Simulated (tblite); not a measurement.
Species: C₅H₅F₃.
Bonds: C1–C2, C2–C3 (double), C3–C4 (double), C4–C5, C5–F6, C5–F7, C5–F8. Hydrogens: H9, H10, H11 on C1; H12 on C2; H13 on C4.

Computed with GFN2-xTB (tblite), gas phase: Langevin dynamics at 400 K from the optimised GFN2-xTB geometry, time step 0.5 fs, friction 0.01 fs⁻¹, 2000 steps. The instantaneous temperature is 2·E(kin)/(3Nk) with all 3N coordinates.

```json
{"t (fs)": "0", "T (K)": "333", "E(pot) above start (eV)": "0.000", "C1–C2 (Å)": "1.496", "C2=C3 (Å)": "1.293", "C3=C4 (Å)": "1.300", "C4–C5 (Å)": "1.497", "C5–F6 (Å)": "1.350", "C1–H9 (Å)": "1.089", "C3–C4–C5–F6 (°)": "-101"}
{"t (fs)": "25", "T (K)": "245", "E(pot) above start (eV)": "0.429", "C1–C2 (Å)": "1.481", "C2=C3 (Å)": "1.282", "C3=C4 (Å)": "1.303", "C4–C5 (Å)": "1.479", "C5–F6 (Å)": "1.339", "C1–H9 (Å)": "1.110", "C3–C4–C5–F6 (°)": "-106"}
{"t (fs)": "50", "T (K)": "291", "E(pot) above start (eV)": "0.475", "C1–C2 (Å)": "1.463", "C2=C3 (Å)": "1.299", "C3=C4 (Å)": "1.275", "C4–C5 (Å)": "1.473", "C5–F6 (Å)": "1.365", "C1–H9 (Å)": "1.128", "C3–C4–C5–F6 (°)": "-107"}
{"t (fs)": "75", "T (K)": "330", "E(pot) above start (eV)": "0.351", "C1–C2 (Å)": "1.528", "C2=C3 (Å)": "1.263", "C3=C4 (Å)": "1.327", "C4–C5 (Å)": "1.489", "C5–F6 (Å)": "1.354", "C1–H9 (Å)": "1.055", "C3–C4–C5–F6 (°)": "-113"}
{"t (fs)": "100", "T (K)": "289", "E(pot) above start (eV)": "0.414", "C1–C2 (Å)": "1.537", "C2=C3 (Å)": "1.341", "C3=C4 (Å)": "1.294", "C4–C5 (Å)": "1.529", "C5–F6 (Å)": "1.372", "C1–H9 (Å)": "1.055", "C3–C4–C5–F6 (°)": "-126"}
{"t (fs)": "125", "T (K)": "300", "E(pot) above start (eV)": "0.554", "C1–C2 (Å)": "1.529", "C2=C3 (Å)": "1.290", "C3=C4 (Å)": "1.349", "C4–C5 (Å)": "1.501", "C5–F6 (Å)": "1.305", "C1–H9 (Å)": "1.119", "C3–C4–C5–F6 (°)": "-134"}
{"t (fs)": "150", "T (K)": "226", "E(pot) above start (eV)": "0.645", "C1–C2 (Å)": "1.443", "C2=C3 (Å)": "1.340", "C3=C4 (Å)": "1.269", "C4–C5 (Å)": "1.504", "C5–F6 (Å)": "1.340", "C1–H9 (Å)": "1.123", "C3–C4–C5–F6 (°)": "-132"}
{"t (fs)": "175", "T (K)": "399", "E(pot) above start (eV)": "0.536", "C1–C2 (Å)": "1.494", "C2=C3 (Å)": "1.253", "C3=C4 (Å)": "1.361", "C4–C5 (Å)": "1.500", "C5–F6 (Å)": "1.374", "C1–H9 (Å)": "1.046", "C3–C4–C5–F6 (°)": "-138"}
{"t (fs)": "200", "T (K)": "521", "E(pot) above start (eV)": "0.394", "C1–C2 (Å)": "1.527", "C2=C3 (Å)": "1.320", "C3=C4 (Å)": "1.265", "C4–C5 (Å)": "1.466", "C5–F6 (Å)": "1.358", "C1–H9 (Å)": "1.074", "C3–C4–C5–F6 (°)": "-136"}
{"t (fs)": "225", "T (K)": "405", "E(pot) above start (eV)": "0.772", "C1–C2 (Å)": "1.545", "C2=C3 (Å)": "1.262", "C3=C4 (Å)": "1.285", "C4–C5 (Å)": "1.471", "C5–F6 (Å)": "1.371", "C1–H9 (Å)": "1.171", "C3–C4–C5–F6 (°)": "-130"}
{"t (fs)": "250", "T (K)": "511", "E(pot) above start (eV)": "0.702", "C1–C2 (Å)": "1.489", "C2=C3 (Å)": "1.266", "C3=C4 (Å)": "1.259", "C4–C5 (Å)": "1.489", "C5–F6 (Å)": "1.368", "C1–H9 (Å)": "1.162", "C3–C4–C5–F6 (°)": "-130"}
{"t (fs)": "275", "T (K)": "396", "E(pot) above start (eV)": "0.927", "C1–C2 (Å)": "1.539", "C2=C3 (Å)": "1.305", "C3=C4 (Å)": "1.309", "C4–C5 (Å)": "1.552", "C5–F6 (Å)": "1.376", "C1–H9 (Å)": "1.063", "C3–C4–C5–F6 (°)": "-142"}
{"t (fs)": "300", "T (K)": "665", "E(pot) above start (eV)": "0.543", "C1–C2 (Å)": "1.526", "C2=C3 (Å)": "1.303", "C3=C4 (Å)": "1.314", "C4–C5 (Å)": "1.503", "C5–F6 (Å)": "1.347", "C1–H9 (Å)": "1.040", "C3–C4–C5–F6 (°)": "-153"}
{"t (fs)": "325", "T (K)": "399", "E(pot) above start (eV)": "0.786", "C1–C2 (Å)": "1.452", "C2=C3 (Å)": "1.319", "C3=C4 (Å)": "1.317", "C4–C5 (Å)": "1.486", "C5–F6 (Å)": "1.354", "C1–H9 (Å)": "1.144", "C3–C4–C5–F6 (°)": "180"}
{"t (fs)": "350", "T (K)": "500", "E(pot) above start (eV)": "0.493", "C1–C2 (Å)": "1.471", "C2=C3 (Å)": "1.319", "C3=C4 (Å)": "1.334", "C4–C5 (Å)": "1.498", "C5–F6 (Å)": "1.332", "C1–H9 (Å)": "1.112", "C3–C4–C5–F6 (°)": "-161"}
{"t (fs)": "375", "T (K)": "331", "E(pot) above start (eV)": "0.622", "C1–C2 (Å)": "1.495", "C2=C3 (Å)": "1.335", "C3=C4 (Å)": "1.333", "C4–C5 (Å)": "1.421", "C5–F6 (Å)": "1.311", "C1–H9 (Å)": "1.129", "C3–C4–C5–F6 (°)": "-164"}
{"t (fs)": "400", "T (K)": "358", "E(pot) above start (eV)": "0.413", "C1–C2 (Å)": "1.487", "C2=C3 (Å)": "1.319", "C3=C4 (Å)": "1.319", "C4–C5 (Å)": "1.492", "C5–F6 (Å)": "1.387", "C1–H9 (Å)": "1.134", "C3–C4–C5–F6 (°)": "-157"}
{"t (fs)": "425", "T (K)": "396", "E(pot) above start (eV)": "0.502", "C1–C2 (Å)": "1.525", "C2=C3 (Å)": "1.295", "C3=C4 (Å)": "1.341", "C4–C5 (Å)": "1.522", "C5–F6 (Å)": "1.350", "C1–H9 (Å)": "1.048", "C3–C4–C5–F6 (°)": "-149"}
{"t (fs)": "450", "T (K)": "297", "E(pot) above start (eV)": "0.564", "C1–C2 (Å)": "1.488", "C2=C3 (Å)": "1.320", "C3=C4 (Å)": "1.297", "C4–C5 (Å)": "1.518", "C5–F6 (Å)": "1.304", "C1–H9 (Å)": "1.045", "C3–C4–C5–F6 (°)": "-138"}
{"t (fs)": "475", "T (K)": "366", "E(pot) above start (eV)": "0.519", "C1–C2 (Å)": "1.456", "C2=C3 (Å)": "1.288", "C3=C4 (Å)": "1.326", "C4–C5 (Å)": "1.547", "C5–F6 (Å)": "1.297", "C1–H9 (Å)": "1.098", "C3–C4–C5–F6 (°)": "-145"}
{"t (fs)": "500", "T (K)": "344", "E(pot) above start (eV)": "0.632", "C1–C2 (Å)": "1.566", "C2=C3 (Å)": "1.296", "C3=C4 (Å)": "1.292", "C4–C5 (Å)": "1.492", "C5–F6 (Å)": "1.322", "C1–H9 (Å)": "1.135", "C3–C4–C5–F6 (°)": "-161"}
{"t (fs)": "525", "T (K)": "335", "E(pot) above start (eV)": "0.694", "C1–C2 (Å)": "1.581", "C2=C3 (Å)": "1.286", "C3=C4 (Å)": "1.302", "C4–C5 (Å)": "1.466", "C5–F6 (Å)": "1.412", "C1–H9 (Å)": "1.084", "C3–C4–C5–F6 (°)": "-166"}
{"t (fs)": "550", "T (K)": "396", "E(pot) above start (eV)": "0.579", "C1–C2 (Å)": "1.554", "C2=C3 (Å)": "1.295", "C3=C4 (Å)": "1.309", "C4–C5 (Å)": "1.498", "C5–F6 (Å)": "1.368", "C1–H9 (Å)": "1.034", "C3–C4–C5–F6 (°)": "-166"}
{"t (fs)": "575", "T (K)": "471", "E(pot) above start (eV)": "0.503", "C1–C2 (Å)": "1.482", "C2=C3 (Å)": "1.300", "C3=C4 (Å)": "1.280", "C4–C5 (Å)": "1.506", "C5–F6 (Å)": "1.341", "C1–H9 (Å)": "1.124", "C3–C4–C5–F6 (°)": "-143"}
{"t (fs)": "600", "T (K)": "486", "E(pot) above start (eV)": "0.566", "C1–C2 (Å)": "1.500", "C2=C3 (Å)": "1.281", "C3=C4 (Å)": "1.314", "C4–C5 (Å)": "1.493", "C5–F6 (Å)": "1.321", "C1–H9 (Å)": "1.102", "C3–C4–C5–F6 (°)": "-124"}
{"t (fs)": "625", "T (K)": "363", "E(pot) above start (eV)": "0.874", "C1–C2 (Å)": "1.514", "C2=C3 (Å)": "1.322", "C3=C4 (Å)": "1.303", "C4–C5 (Å)": "1.548", "C5–F6 (Å)": "1.334", "C1–H9 (Å)": "1.043", "C3–C4–C5–F6 (°)": "-127"}
{"t (fs)": "650", "T (K)": "461", "E(pot) above start (eV)": "0.506", "C1–C2 (Å)": "1.490", "C2=C3 (Å)": "1.287", "C3=C4 (Å)": "1.297", "C4–C5 (Å)": "1.540", "C5–F6 (Å)": "1.324", "C1–H9 (Å)": "1.092", "C3–C4–C5–F6 (°)": "-141"}
{"t (fs)": "675", "T (K)": "366", "E(pot) above start (eV)": "0.464", "C1–C2 (Å)": "1.477", "C2=C3 (Å)": "1.280", "C3=C4 (Å)": "1.271", "C4–C5 (Å)": "1.503", "C5–F6 (Å)": "1.353", "C1–H9 (Å)": "1.103", "C3–C4–C5–F6 (°)": "-149"}
{"t (fs)": "700", "T (K)": "315", "E(pot) above start (eV)": "0.761", "C1–C2 (Å)": "1.449", "C2=C3 (Å)": "1.297", "C3=C4 (Å)": "1.282", "C4–C5 (Å)": "1.579", "C5–F6 (Å)": "1.365", "C1–H9 (Å)": "1.084", "C3–C4–C5–F6 (°)": "-166"}
{"t (fs)": "725", "T (K)": "509", "E(pot) above start (eV)": "0.591", "C1–C2 (Å)": "1.568", "C2=C3 (Å)": "1.273", "C3=C4 (Å)": "1.316", "C4–C5 (Å)": "1.524", "C5–F6 (Å)": "1.337", "C1–H9 (Å)": "1.080", "C3–C4–C5–F6 (°)": "-163"}
{"t (fs)": "750", "T (K)": "411", "E(pot) above start (eV)": "0.573", "C1–C2 (Å)": "1.561", "C2=C3 (Å)": "1.298", "C3=C4 (Å)": "1.294", "C4–C5 (Å)": "1.452", "C5–F6 (Å)": "1.296", "C1–H9 (Å)": "1.140", "C3–C4–C5–F6 (°)": "-145"}
{"t (fs)": "775", "T (K)": "341", "E(pot) above start (eV)": "0.728", "C1–C2 (Å)": "1.518", "C2=C3 (Å)": "1.309", "C3=C4 (Å)": "1.286", "C4–C5 (Å)": "1.574", "C5–F6 (Å)": "1.373", "C1–H9 (Å)": "1.108", "C3–C4–C5–F6 (°)": "-141"}
{"t (fs)": "800", "T (K)": "414", "E(pot) above start (eV)": "0.595", "C1–C2 (Å)": "1.480", "C2=C3 (Å)": "1.264", "C3=C4 (Å)": "1.315", "C4–C5 (Å)": "1.511", "C5–F6 (Å)": "1.388", "C1–H9 (Å)": "1.076", "C3–C4–C5–F6 (°)": "-149"}
{"t (fs)": "825", "T (K)": "345", "E(pot) above start (eV)": "0.649", "C1–C2 (Å)": "1.461", "C2=C3 (Å)": "1.315", "C3=C4 (Å)": "1.262", "C4–C5 (Å)": "1.498", "C5–F6 (Å)": "1.377", "C1–H9 (Å)": "1.050", "C3–C4–C5–F6 (°)": "-144"}
{"t (fs)": "850", "T (K)": "349", "E(pot) above start (eV)": "0.414", "C1–C2 (Å)": "1.550", "C2=C3 (Å)": "1.269", "C3=C4 (Å)": "1.354", "C4–C5 (Å)": "1.483", "C5–F6 (Å)": "1.300", "C1–H9 (Å)": "1.067", "C3–C4–C5–F6 (°)": "-157"}
{"t (fs)": "875", "T (K)": "333", "E(pot) above start (eV)": "0.495", "C1–C2 (Å)": "1.474", "C2=C3 (Å)": "1.336", "C3=C4 (Å)": "1.258", "C4–C5 (Å)": "1.492", "C5–F6 (Å)": "1.383", "C1–H9 (Å)": "1.159", "C3–C4–C5–F6 (°)": "-155"}
{"t (fs)": "900", "T (K)": "349", "E(pot) above start (eV)": "0.492", "C1–C2 (Å)": "1.515", "C2=C3 (Å)": "1.260", "C3=C4 (Å)": "1.341", "C4–C5 (Å)": "1.487", "C5–F6 (Å)": "1.429", "C1–H9 (Å)": "1.101", "C3–C4–C5–F6 (°)": "-160"}
{"t (fs)": "925", "T (K)": "434", "E(pot) above start (eV)": "0.303", "C1–C2 (Å)": "1.496", "C2=C3 (Å)": "1.329", "C3=C4 (Å)": "1.296", "C4–C5 (Å)": "1.456", "C5–F6 (Å)": "1.351", "C1–H9 (Å)": "1.052", "C3–C4–C5–F6 (°)": "-163"}
{"t (fs)": "950", "T (K)": "231", "E(pot) above start (eV)": "0.484", "C1–C2 (Å)": "1.447", "C2=C3 (Å)": "1.278", "C3=C4 (Å)": "1.317", "C4–C5 (Å)": "1.498", "C5–F6 (Å)": "1.295", "C1–H9 (Å)": "1.074", "C3–C4–C5–F6 (°)": "-154"}
{"t (fs)": "975", "T (K)": "325", "E(pot) above start (eV)": "0.352", "C1–C2 (Å)": "1.459", "C2=C3 (Å)": "1.323", "C3=C4 (Å)": "1.313", "C4–C5 (Å)": "1.537", "C5–F6 (Å)": "1.353", "C1–H9 (Å)": "1.138", "C3–C4–C5–F6 (°)": "-148"}
{"t (fs)": "1000", "T (K)": "276", "E(pot) above start (eV)": "0.548", "C1–C2 (Å)": "1.524", "C2=C3 (Å)": "1.328", "C3=C4 (Å)": "1.343", "C4–C5 (Å)": "1.482", "C5–F6 (Å)": "1.365", "C1–H9 (Å)": "1.129", "C3–C4–C5–F6 (°)": "-147"}
```

Task: From 500 fs on, how do temperature and potential energy compare with equipartition?

Result: The mean temperature of these 21 frames is 374 K against the target 400 K, and the mean potential energy 0.56 eV against 33 × kT/2 = 0.57 eV for 33 classical harmonic modes. For 13 atoms in a canonical ensemble the temperature itself scatters by T·√(2/(3N)) = 91 K; here its standard deviation is 69 K. The whole run lasts only 10 friction times of 100 fs, so these averages carry a wide statistical error.

Task: What are the kinetic and total energies of the listed frame with the highest potential energy?

Result: The one at 275 fs, 0.927 eV above the start. Its kinetic energy is 3NkT/2 = 0.665 eV at 396 K, so the sum is 1.59 eV; over the listed frames the sum runs from 0.56 to 1.66 eV, since the thermostat adds and removes energy.

Task: How much do the listed bonds fluctuate from 500 fs on?

Result: 
| bond | at the start (Å) | mean (Å) | standard deviation (Å) |
| --- | --- | --- | --- |
| C1–C2 | 1.496 | 1.508 | 0.041 |
| C2=C3 | 1.293 | 1.296 | 0.022 |
| C3=C4 | 1.300 | 1.302 | 0.025 |
| C4–C5 | 1.497 | 1.506 | 0.033 |
| C5–F6 | 1.350 | 1.352 | 0.035 |
| C1–H9 | 1.089 | 1.094 | 0.034 |

The motion is classical and holds no zero-point motion.

What follows is the cost of the whole dynamics run. On AMD EPYC 9R45, one thread (shared host), this took 5.1 s wall and 0.18 GiB of memory at its peak.
